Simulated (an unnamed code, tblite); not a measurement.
## Ligand exchange: SiH(CH3)(NH2)2 + C2H6SSi → SiH(NH2)2(SiH3) + C3H6S

Species: SiH(CH3)(NH2)2, singlet; C2H6SSi `C=CS[SiH3]`, singlet; SiH(NH2)2(SiH3), singlet; C3H6S ((methylthio)ethene) `C=CSC`, singlet. The partners trade CH3 for SiH3: Si–CH3 and S–SiH3 bonds give way to Si–SiH3 and S–CH3.

Shapes, held fixed at every level: PBE0-D4/def2-TZVP. Flexible molecules stand in one conformer, not always the lowest. Programs: unnamed code, tblite 0.8.0. The zero-point and thermal change to 298 K, harmonic and unscaled (PBE0-D4/def2-TZVP), is +0.4 kJ/mol.

| level | kind | ΔH(298 K) (kJ/mol) | less CCSD(T)/CBS estimate | core time (sum over the molecules) |
| --- | --- | --- | --- | --- |
| GFN2-xTB | semi-empirical | +107.8 | -5.5 | – |
| HF/def2-TZVPP | Hartree–Fock | +118.2 | +4.9 | – |
| r2SCAN-D4/def2-TZVPP | meta-GGA | +108.1 | -5.2 | 55 s |
| r2SCAN0-D4/def2-TZVPP | global hybrid | +111.8 | -1.5 | 56 s |
| wB97M-V/def2-TZVPP | range-separated hybrid | +116.1 | +2.8 | 2.3 min |
| B2PLYP/def2-TZVPP | double hybrid | +111.7 | -1.6 | 71 s |
| CCSD(T)/def2-SVP | coupled cluster or CI | +106.5 | -6.8 | 39 s |
| CCSD(T)/CBS estimate | coupled cluster or CI | +113.3 | 0.0 | 20 min |

The highest level, CCSD(T)/CBS estimate, gives ΔH(298 K) = +113.3 kJ/mol; the levels span +106.5 to +118.2. The column of differences is taken from that level and isn't an error. No measured value is set beside it here. The CBS estimate extrapolates MP2 from def2-TZVPP and def2-QZVPP and adds CCSD(T) − MP2 in the triple-zeta set, cores frozen. Core time is wall time times threads, on shared x86 and Arm servers, and rough.

Time and hardware: various Arm Neoverse and Intel Xeon processors (where recorded). PBE0-D4/def2-TZVP vibrational analysis in the unnamed code (4 runs, 10 to 12 atoms), 1.8 to 3.6 min each on 2 to 4 threads. The times give a sense of scale. Some hosts were shared with other jobs. The unnamed code was a development build.
